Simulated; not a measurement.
Values are calculated unless marked as measured or tabulated.
Zr3+, 37 electrons, occupied as [Kr] 4d1. Level of theory: Dirac Kohn-Sham, PW91, spin-unpolarised, spherical densities, point nucleus; open shells fill j = l - 1/2 first (a radial shooting solver on a logarithmic mesh with Libxc functionals).

Unscreened Slater integrals over Kohn-Sham orbitals (cm^-1). Large and small components are both included. Empty in this configuration: 4d5/2.

| integral | value |
|---|---|
| F0(4d3/2,4d3/2) | 108280 |
| F2(4d3/2,4d3/2) | 54928 |
| F0(4d3/2,4p3/2) | 123000 |
| F2(4d3/2,4p3/2) | 60060 |
| G1(4d3/2,4p3/2) | 74207 |
| G3(4d3/2,4p3/2) | 45276 |
| F0(4d3/2,4p1/2) | 123850 |
| G1(4d3/2,4p1/2) | 73356 |
| F0(4d3/2,4s1/2) | 127480 |
| G2(4d3/2,4s1/2) | 52051 |
| F0(4d3/2,4d5/2) | 107930 |
| F2(4d3/2,4d5/2) | 54755 |
| G2(4d3/2,4d5/2) | 54742 |
| G4(4d3/2,4d5/2) | 35858 |
| F0(4p3/2,4p3/2) | 146390 |
| F2(4p3/2,4p3/2) | 77255 |
| F0(4p3/2,4p1/2) | 147910 |
| G2(4p3/2,4p1/2) | 77929 |
| F0(4p3/2,4s1/2) | 154440 |
| G1(4p3/2,4s1/2) | 104320 |
| F0(4p3/2,4d5/2) | 122470 |
| F2(4p3/2,4d5/2) | 59636 |
| G1(4p3/2,4d5/2) | 73490 |
| G3(4p3/2,4d5/2) | 44835 |
| F0(4p1/2,4p1/2) | 149490 |
| F0(4p1/2,4s1/2) | 156280 |
| G1(4p1/2,4s1/2) | 106430 |
| F0(4p1/2,4d5/2) | 123300 |
| G3(4p1/2,4d5/2) | 44259 |
| F0(4s1/2,4s1/2) | 164210 |
| F0(4s1/2,4d5/2) | 126880 |
| G2(4s1/2,4d5/2) | 51365 |
| F0(4d5/2,4d5/2) | 107580 |
| F2(4d5/2,4d5/2) | 54589 |
| F4(4d5/2,4d5/2) | 35758 |

Timing: the calculation behind this needed 0.16 s of wall time on one thread (processor not recorded).
